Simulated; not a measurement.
Pa+, 90 electrons, occupied as [Hg] 5f2 6p5.5 7s2 7p0.5 (fractional occupations, a model configuration). All-electron calculation, Dirac Kohn-Sham, exchange-only B88, spin-unpolarised, spherical densities, finite nucleus; open shells are shared between the two j in proportion to 2j + 1; Fermi nuclear charge, rms radius 5.6995 fm. Program: a radial shooting solver on a logarithmic mesh with Libxc functionals.

Unscreened Slater integrals over Kohn-Sham orbitals (cm^-1). Large and small components are both included.

| integral | value |
|---|---|
| F0(7p3/2,7p3/2) | 39227 |
| F2(7p3/2,7p3/2) | 21582 |
| F0(7p3/2,7p1/2) | 41395 |
| G2(7p3/2,7p1/2) | 21716 |
| F0(7p3/2,7s1/2) | 44230 |
| G1(7p3/2,7s1/2) | 23361 |
| F0(7p3/2,5f7/2) | 50117 |
| F2(7p3/2,5f7/2) | 9992.1 |
| G2(7p3/2,5f7/2) | 2768.6 |
| G4(7p3/2,5f7/2) | 2481.0 |
| F0(7p1/2,7p1/2) | 44168 |
| F0(7p1/2,7s1/2) | 47960 |
| G1(7p1/2,7s1/2) | 31033 |
| F0(7p1/2,5f7/2) | 55846 |
| G4(7p1/2,5f7/2) | 3287.9 |
| F0(7s1/2,7s1/2) | 53440 |
| F0(7s1/2,5f7/2) | 66219 |
| G3(7s1/2,5f7/2) | 5739.7 |
| F0(5f7/2,5f7/2) | 130400 |
| F2(5f7/2,5f7/2) | 63513 |
| F4(5f7/2,5f7/2) | 40875 |
| F6(5f7/2,5f7/2) | 29777 |

Cost: the calculation behind this needed 0.22 s of wall time on one thread (processor not recorded).
